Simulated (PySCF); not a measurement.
Job file and geometry (Å, from GFN2-xTB) of an NMR shielding run on SMILES CC(C)[CH2][GeH2][C@H](F)C#N, C6H12FGeN, PySCF, GIAO PBE0/pcSseg-1 NMR shielding, non-relativistic, gas phase; density fitting, a coarse starting grid and PySCF grid level 2 are the driver's defaults:

```
$ OMP_NUM_THREADS=1 python probes_run.py task.json out

{"job": {"kind": "nmr", "xc": "PBE0", "basis": "pcSseg-1"}, "charge": 0, "multiplicity": 1}
C     -1.684411    -0.516972    -0.584154
C     -0.919174     0.562565     0.172636
C     -1.880396     1.633093     0.684615
C     -0.140203    -0.040316     1.340994
Ge     1.232897    -1.372246     0.822538
C      2.287168    -0.688561    -0.764533
F      3.374235    -1.536536    -0.913146
C      2.703799     0.660394    -0.518149
N      2.977442     1.741588    -0.262549
H     -0.999689    -1.258187    -0.999692
H     -2.375024    -1.025949     0.085185
H     -2.254890    -0.081268    -1.401022
H     -0.207392     1.041146    -0.512385
H     -1.340272     2.415591     1.212100
H     -2.606681     1.195043     1.366291
H     -2.418008     2.088438    -0.143745
H      0.380100     0.758058     1.875879
H     -0.834874    -0.497860     2.046306
H      2.248210    -1.599584     1.907738
H      0.727099    -2.729118     0.400510
H      1.721144    -0.732378    -1.701875
```

Question: Write the output of this run.

Answer: 
```
coarse grid: 78584 points
cycle   1  E = -2466.3123723144  dE =  2.155e-01  |g| = 1.081e+00  |ddm| = 4.095e+00
cycle   2  E = -2466.0670192654  dE =  2.454e-01  |g| = 1.512e+00  |ddm| = 1.640e+00
cycle   3  E = -2466.4183564136  dE = -3.513e-01  |g| = 4.249e-01  |ddm| = 1.225e+00
cycle   4  E = -2466.4540694337  dE = -3.571e-02  |g| = 1.023e-01  |ddm| = 3.067e-01
cycle   5  E = -2466.4558686285  dE = -1.799e-03  |g| = 2.809e-02  |ddm| = 8.406e-02
cycle   6  E = -2466.4560004397  dE = -1.318e-04  |g| = 5.567e-03  |ddm| = 2.019e-02
cycle   7  E = -2466.4560046979  dE = -4.258e-06  |g| = 1.455e-03  |ddm| = 5.209e-03
final grid: 167352 points
cycle   8  E = -2466.4559575972  dE =  4.737e-08  |g| = 1.786e-03  |ddm| = 4.468e-03
cycle   9  E = -2466.4559570421  dE =  5.551e-07  |g| = 2.478e-03  |ddm| = 3.370e-03
cycle  10  E = -2466.4559582372  dE = -1.195e-06  |g| = 2.931e-04  |ddm| = 1.937e-03
cycle  11  E = -2466.4559582543  dE = -1.710e-08  |g| = 1.036e-04  |ddm| = 2.604e-04
cycle  12  E = -2466.4559582565  dE = -2.236e-09  |g| = 1.205e-05  |ddm| = 7.613e-05
cycle  13  E = -2466.4559582565  dE = -1.364e-11  |g| = 4.600e-06  |ddm| = 1.044e-05
converged SCF energy = -2466.4559582565

GIAO shielding tensors (ppm)
atom      isotropic    diamagn.    paramagn.     s11        s22        s33       span
  0 C      160.632     250.697     -90.065    148.233    150.173    183.491     35.257
  1 C      157.525     247.227     -89.702    153.482    155.860    163.232      9.751
  2 C      158.188     247.186     -88.998    140.056    146.637    187.872     47.817
  3 C      161.228     254.074     -92.846    142.170    153.126    188.388     46.218
  4 Ge    1460.718    2755.538   -1294.821   1362.406   1444.273   1575.473    213.067
  5 C      112.425     252.302    -139.877     59.189     97.895    180.192    121.004
  6 F      438.088     466.136     -28.048    379.415    429.125    505.724    126.309
  7 C       65.064     262.675    -197.611    -54.219    -47.568    296.978    351.196
  8 N      -56.373     339.313    -395.686   -226.457   -172.118    229.456    455.912
  9 H       30.481      33.231      -2.749     24.787     31.678     34.979     10.192
 10 H       31.012      32.323      -1.311     28.142     28.512     36.381      8.239
 11 H       30.498      31.825      -1.326     26.280     27.623     37.593     11.313
 12 H       30.128      36.303      -6.176     25.111     30.461     34.811      9.700
 13 H       30.414      30.773      -0.359     25.813     28.486     36.943     11.130
 14 H       30.972      30.637       0.335     27.665     28.807     36.444      8.779
 15 H       30.447      30.224       0.223     25.900     27.611     37.830     11.930
 16 H       29.954      34.100      -4.146     24.600     29.774     35.488     10.887
 17 H       30.907      33.354      -2.447     26.201     30.150     36.368     10.167
 18 H       27.437      29.079      -1.642     21.120     22.168     39.024     17.904
 19 H       27.182      29.710      -2.528     21.101     22.441     38.005     16.905
 20 H       26.144      31.336      -5.191     22.736     27.207     28.491      5.755
```

Relativistic effects, spin–orbit coupling among them, are left out; they matter for Ge and for the light atoms bonded to it.

Size and cost of the density-fitted run: 237 basis functions, 69 s wall time on 1 thread of an Arm Neoverse V1, shared host; peak memory 1.1 GiB.
